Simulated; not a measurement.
Species: Hs V. Configuration: [Rn] 5f14 6d4.

Method: Dirac Kohn-Sham, exchange-only PBE, spin-unpolarised, spherical densities, finite nucleus; open shells fill j = l - 1/2 first; Fermi nuclear charge, rms radius 5.97 fm (estimated from 0.836 A^(1/3) + 0.57 fm); computed with a radial shooting solver on a logarithmic mesh with Libxc functionals.

Energy parts (eV):
| part | energy |
|---|---|
| total | -1166037.43 |
| kinetic | 1601137.48 |
| electron-nucleus | -3166509.59 |
| Hartree | 416873.37 |
| exchange | -17538.69 |

Orbitals (lengths in bohr, moments of r in powers of bohr; r(max) is where P^2 peaks):
\begin{tabular}{lrrrrr}
orbital & occ. & eigenvalue (eV) & <r> & <1/r> & r(max) \\ \hline
1s1/2 & 2 & -173515.4 & 0.01052 & 169.8 & 0.005810 \\
2s1/2 & 2 & -34663.42 & 0.04319 & 44.90 & 0.03715 \\
2p1/2 & 2 & -33714.84 & 0.03386 & 45.29 & 0.02481 \\
2p3/2 & 4 & -24882.67 & 0.04655 & 27.52 & 0.03611 \\
3s1/2 & 2 & -9213.619 & 0.1139 & 15.89 & 0.1064 \\
3p1/2 & 2 & -8755.001 & 0.1056 & 15.89 & 0.09709 \\
3p3/2 & 4 & -6637.755 & 0.1282 & 11.16 & 0.1191 \\
3d3/2 & 4 & -5917.990 & 0.1095 & 11.06 & 0.09031 \\
3d5/2 & 6 & -5539.680 & 0.1158 & 10.30 & 0.09579 \\
4s1/2 & 2 & -2598.790 & 0.2447 & 6.784 & 0.2356 \\
4p1/2 & 2 & -2377.416 & 0.2404 & 6.698 & 0.2300 \\
4p3/2 & 4 & -1783.332 & 0.2822 & 5.086 & 0.2706 \\
4d3/2 & 4 & -1437.326 & 0.2741 & 4.917 & 0.2567 \\
4d5/2 & 6 & -1337.712 & 0.2855 & 4.647 & 0.2674 \\
4f5/2 & 6 & -882.5328 & 0.2655 & 4.427 & 0.2198 \\
4f7/2 & 8 & -853.6923 & 0.2708 & 4.326 & 0.2244 \\
5s1/2 & 2 & -673.7045 & 0.4882 & 3.119 & 0.4721 \\
5p1/2 & 2 & -577.0925 & 0.4980 & 3.014 & 0.4778 \\
5p3/2 & 4 & -412.3806 & 0.5824 & 2.388 & 0.5557 \\
5d3/2 & 4 & -271.4193 & 0.6224 & 2.178 & 0.5784 \\
5d5/2 & 6 & -247.6453 & 0.6490 & 2.066 & 0.6013 \\
5f5/2 & 6 & -85.1381 & 0.7917 & 1.651 & 0.6643 \\
5f7/2 & 8 & -80.6360 & 0.8119 & 1.606 & 0.6780 \\
6s1/2 & 2 & -144.0562 & 1.027 & 1.348 & 0.9560 \\
6p1/2 & 2 & -111.4814 & 1.108 & 1.233 & 1.013 \\
6p3/2 & 4 & -80.5293 & 1.342 & 0.9705 & 1.213 \\
6d3/2 & 4 & -43.9690 & 1.736 & 0.7346 & 1.486 \\
6d5/2 & 0 & -41.4068 & 1.828 & 0.6933 & 1.565 \\
\end{tabular}

The highest occupied level is 6d3/2 at -43.969 eV. For comparison, the ionisation energy in NIST's Atomic Spectra Database is 51.2 eV (semi-empirical). In exact Kohn-Sham theory the highest level is minus the ionisation energy, but local and semilocal functionals leave it too shallow, through self-interaction and a potential that decays too fast; potentials with the right tail come closer. The density falls to 0.001 e/bohr^3 at r = 3.41 bohr. The electron density at the nucleus is 2.46e+07 e/bohr^3. Summed over all electrons, <r^2> = 47.69 bohr^2, which gives a Langevin (diamagnetic) susceptibility term of -37.8 x 10^-6 cm^3/mol.

Beside tabulated values, note that spin-unpolarised runs miss the spin-polarisation part of the exchange energy of open shells.

Run time: the run behind this took 0.27 s on one thread (processor not recorded).
